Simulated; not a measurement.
The radium ion Ra6+ is in [Hg] 6p(1/2: 2, 3/2: 0). All-electron calculation, Dirac Kohn-Sham, PBE, spin-unpolarised, spherical densities, finite nucleus; Fermi nuclear charge, rms radius of each element as measured or else 0.836 A^(1/3) + 0.57 fm. Program: a radial shooting solver on a logarithmic mesh with Libxc functionals. Sub-shells are occupied by j as written (lower j first in brackets). One electron is removed from 6p1/2, 6s1/2, 5d5/2, 5d3/2 in turn, with full relaxation. Which removal costs least, and what does each cost?

Answer. 6p1/2 84.309 eV; 6s1/2 100.69 eV; 5d5/2 139.93 eV; 5d3/2 145.81 eV. The 6p1/2 electron leaves first.

Timing: 5 timed runs behind this took 0.13 to 0.14 s of wall time each (median 0.13 s), on one thread (processor not recorded).
